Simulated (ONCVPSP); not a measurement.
PBEsol ONCV dataset for Tc (Z = 43), scalar-relativistic all-electron reference.

The input file (ONCVPSP 4.0.1):

```
# ATOM AND REFERENCE CONFIGURATION
# atsym  z   nc   nv     iexc    psfile
  Tc 43.00    6    4  -116133      upf
#
#   n    l    f
    1    0    2.00
    2    0    2.00
    2    1    6.00
    3    0    2.00
    3    1    6.00
    3    2   10.00
    4    0    2.00
    4    1    6.00
    4    2    5.00
    5    0    2.00
#
# PSEUDOPOTENTIAL AND OPTIMIZATION
# lmax
    3
#
#   l,   rc,      ep,       ncon, nbas, qcut
    0    2.00    0.00    3    6    4.80
    1    1.35    0.00    3    7    6.10
    2    1.40    0.00    4    7    6.50
    3    2.00    0.39    4    9    6.40
#
# LOCAL POTENTIAL
# lloc, lpopt,  rc(5),   dvloc0
    2    5    1.40    0.00
#
# VANDERBILT-KLEINMAN-BYLANDER PROJECTORs
# l, nproj, debl
    0    2    0.40
    1    2    3.50
    2    0    2.80
    3    3    0.70
#
# MODEL CORE CHARGE
# icmod, fcfact, rcfact
    0    0.00    0.00
#
# LOG DERIVATIVE ANALYSIS
# epsh1, epsh2, depsh
   -4.00    5.00    0.02
#
# OUTPUT GRID
# rlmax, drl
    6.00    0.01
#
# TEST CONFIGURATIONS
# ncnf
    4
# nvcnf
#   n    l    f
    4
    4    0    2.00
    4    1    6.00
    4    2    5.00
    5    0    1.00
#
    4
    4    0    2.00
    4    1    6.00
    4    2    5.00
    5    0    0.00
#
    4
    4    0    2.00
    4    1    6.00
    4    2    4.00
    5    0    0.00
#
    5
    4    0    2.00
    4    1    6.00
    4    2    5.00
    5    0    1.00
    5    1    1.00
#
```

Command:

```bash
oncvpsp.x < Tc.dat > Tc.out
```

The program printed (shortened: citation, most of the input echo, consistency checks and plot data are left out):

```
ONCVPSP  (Optimized Norm-Conservinng Vanderbilt PSeudopotential)
scalar-relativistic version 4.0.1

test_data: rc < rc(lloc) for l = 1.  Not allowed.
ERROR: test_data found   1 ERROR; stopping
```

The run stopped because the input breaks a rule of the program: no channel may have a smaller radius than the local channel.

The run took about 0.01 s on one core of a shared server CPU.
